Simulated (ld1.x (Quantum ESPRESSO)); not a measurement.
Building the TM semilocal potential for uranium (PBE, scalar-relativistic).

* Element: uranium (U)
* Generator: ld1.x (Quantum ESPRESSO) 7.5
* Type: norm-conserving Troullier–Martins (semilocal form)
* Functional: PBE
* Relativity: scalar-relativistic
* Frozen core: [Rn]
* Valence charge: 6
* Reference configuration: 5f3 6d1 7s1.75 7p0.25
* Partial waves: 7s (bound): rc 3.30 bohr; 7p (bound): rc 3.95 bohr; 5f (bound): rc 1.05 bohr; 6d (bound): rc 3.70 bohr
* Local potential: the d channel
* Core correction: Bessel-smoothed model core inside 1.00 bohr

What the tests gave:

```json
{"Cutoffs needed": "160 Ry and 180 Ry (the cutoffs (Ry, on a coarse ladder) from which the occupation-weighted sum of valence levels, in a spherical-Bessel basis at the reference potential, stays within 10 and 1 mRy of its value at 400 Ry)", "Ghost test": "no extra level below or beside the all-electron valence levels (s, p, f, d tested); the semilocal form is local in each channel, so this says nothing of the separable form that plane-wave codes build from it (spherical-Bessel basis up to 400 Ry, 20 bohr box)", "Largest excitation error": "-366 meV (all-electron minus pseudo) for 5f2 6d2 7s2 7p0, out of 7 test configurations"}
```

Generation and tests took about 3.4 s on one core of a shared server CPU.
